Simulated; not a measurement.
```yaml
crystal:
  periodic: [false, false, false]
  atoms:
    - {symbol: O, position_ang: [3.634997, -0.885497, -0.245685]}
    - {symbol: C, position_ang: [2.597957, -0.413367, -0.373012]}
    - {symbol: N, position_ang: [1.455728, 0.012290, -0.493233]}
    - {symbol: Ti, position_ang: [-0.240375, 0.752164, -0.511871]}
    - {symbol: F, position_ang: [-0.747705, 0.663653, -2.170356]}
    - {symbol: F, position_ang: [-0.266357, 2.444338, 0.019010]}
    - {symbol: N, position_ang: [-1.373169, -0.220834, 0.610188]}
    - {symbol: C, position_ang: [-2.099525, -0.866520, 1.249893]}
    - {symbol: O, position_ang: [-2.777995, -1.552805, 1.970571]}
basis:
  gaussian: {orbitals: aug-cc-pVDZ}
magnetization: {spin_polarized: true, initial_magnetization: 2}
hamiltonian: {xc: {name: HF}}
correlation: {method: mp2, frozen_orbitals: {O: 0}}
output: {forces: true}
```

```sh
$ dft run in.yaml --threads 2 --pin off --events-out ev --progress --plain --max-ram 32768MiB --backend cpu
```

Q: How does the program answer? (Estimate.)

A: Computed: The program refused the input.
```
Functional definition: HF
Error: "frozen_orbitals" has no count for C
```
